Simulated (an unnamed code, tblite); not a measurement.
Cost and result up the ladder for In9As8H24⁻ (41 atoms). Charge -1, multiplicity 1. Geometry: PBE-D4/def2-SVP.

```xyz
41

As    0.153    0.912   -4.357
As    0.504   -2.625   -1.307
As    1.621    2.466    3.372
As    0.971   -1.423    2.868
As    1.722    1.272   -0.477
As   -3.074   -0.575   -2.112
As   -2.006    0.899    1.724
As   -2.478   -3.234    1.107
In    2.545    1.121   -3.040
In    3.147    2.897    1.151
In    2.053   -1.173    0.422
In   -2.012   -0.801   -4.581
In   -2.184   -2.978   -1.666
In    1.857    0.220    4.857
In   -0.859    3.099    2.743
In   -1.670   -1.439    2.955
In   -0.774    2.060   -0.371
H    -0.429    2.325   -4.275
H     0.620    1.064   -5.813
H     1.158   -4.006   -1.412
H     1.007   -2.130   -2.663
H     1.930    3.607    4.350
H     1.339   -2.846    3.305
H    -4.427   -1.133   -2.618
H    -3.493    1.242    1.621
H    -2.020   -4.583    1.681
H    -3.960   -3.458    1.431
H     3.307   -0.444   -3.264
H     3.254    2.643   -3.543
H     4.703    2.145    1.430
H     2.889    4.562    0.680
H     3.655   -1.873    0.385
H    -1.171   -2.327   -4.885
H    -2.993   -0.068   -5.843
H    -2.489   -4.583   -2.292
H     3.554   -0.099    5.138
H     0.624    0.189    6.101
H    -1.796    4.351    3.510
H    -0.539    3.612    0.881
H    -2.517   -1.606    4.473
H    -1.722    2.720   -1.666
```

The unnamed code on 4 threads of AMD EPYC 7R13 on a shared host and a share (37 GiB) of an NVIDIA H100 80GB HBM3; xTB runs through tblite. Times are rough, summed over both states, and most runs start from the orbitals of an earlier one. PBE0-D4/def2-SVP serves as the yardstick here, not as an exact answer. The other state is a doublet.

In the def2 sets In takes a core potential; there is no spin–orbit coupling. The xTB rows come from tblite. Single mean-field runs in def2-SVP are fitted with def2-universal-jkfit. HOMO above LUMO, or a gap near zero within one spin, warns that the state may not be the lowest or that an electron is smeared out.

Raw xTB energies of ions are shifted by several eV.

```tsv
level	functions	vertical IE (eV)	difference from PBE0-D4/def2-SVP (eV)	remarks
GFN1-xTB	201	8.11	3.20	–
B97M-V/def2-SVP	610	4.71	-0.19	gap within one spin near zero (doublet)
PBE-D4/def2-SVP	610	4.51	-0.40	gap within one spin near zero (doublet)
PBE0-D4/def2-SVP (with forces)	610	4.91	0.00	–
GFN2-xTB	177	8.90	3.99	–
```

Problem. Estimate how long each takes.

Solution. PBE-D4/def2-SVP 17 s; PBE0-D4/def2-SVP (with forces) 29 s; B97M-V/def2-SVP 32 s. On shared hardware such times vary by a factor of up to 3.
